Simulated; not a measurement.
Species: H$_{9}$AlSi$_{3}$, SMILES `[SiH3][Al]([SiH3])[SiH3]` (charge 0, multiplicity 1).

Question: Give a relaxed geometry from PBE0-D3(BJ)/def2-TZVP.

Answer: One answer among several that fit: the end point of this relaxation (other conformers can exist; outside a Z-matrix the atoms follow the SMILES, hydrogens last).
Cartesian coordinates (Å) in one orientation:
```xyz
13

Si    -0.739     2.248    -0.725
Al     0.035     0.021    -0.027
Si     2.417    -0.575     0.093
Si    -1.647    -1.656     0.608
H     -1.734     2.139    -1.832
H     -1.427     2.922     0.416
H      0.354     3.149    -1.186
H      2.741    -1.524    -1.014
H      3.336     0.590    -0.033
H      2.737    -1.273     1.372
H     -1.145    -3.056     0.505
H     -2.889    -1.555    -0.211
H     -2.039    -1.431     2.032
```
